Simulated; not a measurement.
**One elementary step**

Start structure (C$_{2}$H$_{7}$FGe, closed shell), relaxed at PBE0-D4/def2-TZVP:

```tsv
atom	x (Å)	y (Å)	z (Å)
Ge1	-0.9813	-0.3640	1.4792
F2	-0.4603	-2.0208	1.1396
H3	-0.3718	-0.9160	-1.4174
C4	0.8504	0.3936	1.5497
C5	-0.6009	0.0861	-1.7816
H6	1.2953	0.0893	2.5051
H7	0.8525	1.4846	1.5022
H8	1.4711	-0.0194	0.7514
H9	-1.3930	0.5392	-1.1786
H10	0.2921	0.7087	-1.7389
H11	-0.9541	0.0189	-2.8104
```

The step: CH₃FGe ([CH3][Ge][F]) + CH₄ → C₂H₆Ge ([CH3][Ge][CH3]) + HF; bonds formed: Ge1–C5, F2–H3; bonds broken: Ge1–F2, H3–C5. Program: an electronic-structure code. Basis: def2-TZVPP and def2-QZVPP. Cores are frozen in the correlated methods. Filled d shells of the heavier atoms are correlated. The def2 sets are not built for correlating such inner shells, so the correlated values are less sure here. Extrapolation: Hartree–Fock as exp(−7.88 √X), correlation as X^−2.97. Energies below are by CCSD(T) at an estimated basis limit (MP2 extrapolated from triple and quadruple zeta, plus CCSD(T) − MP2 in triple zeta).

Task: What are the electronic barrier and the energy of the step, from the start structure to the end structure? (An estimate is asked for; the value comes from the calculation.)

Result: Computed: Barrier 41.44 kcal/mol; step energy 29.63 kcal/mol (uphill); reverse barrier, their difference, 11.81 kcal/mol. Barrier and step energy count from the start structure, the reverse barrier from the end structure.

The saddle point: One imaginary mode of 958i cm⁻¹.
| pair | start (Å) | saddle (Å) | end (Å) |
| --- | --- | --- | --- |
| Ge1–C5 | 3.31 | 2.19 | 2.02 |
| F2–H3 | 2.79 | 1.13 | 0.93 |
| Ge1–F2 | 1.77 | 2.10 | 2.52 |
| H3–C5 | 1.09 | 1.44 | 2.41 |

Zero-point energy (harmonic, PBE0-D4): ZPE is 51.89 kcal/mol at the start and 50.09 kcal/mol at the saddle, so the barrier goes from 41.44 to 39.63 kcal/mol.

T1 diagnostic: at most 0.013.

Labels in which every atom is bracketed show which atoms are joined, not bond orders.

For scale, one of the runs: CCSD(T)/def2-TZVPP, 239 basis functions, launched by `dft run in.yaml --threads 8 --pin off --events-out ev --progress --plain --max-ram 19148MiB`. Time: 86 s of wall clock on 8 CPU threads of an Arm Neoverse V1; the host was shared. Peak host memory: 4.8 GiB.
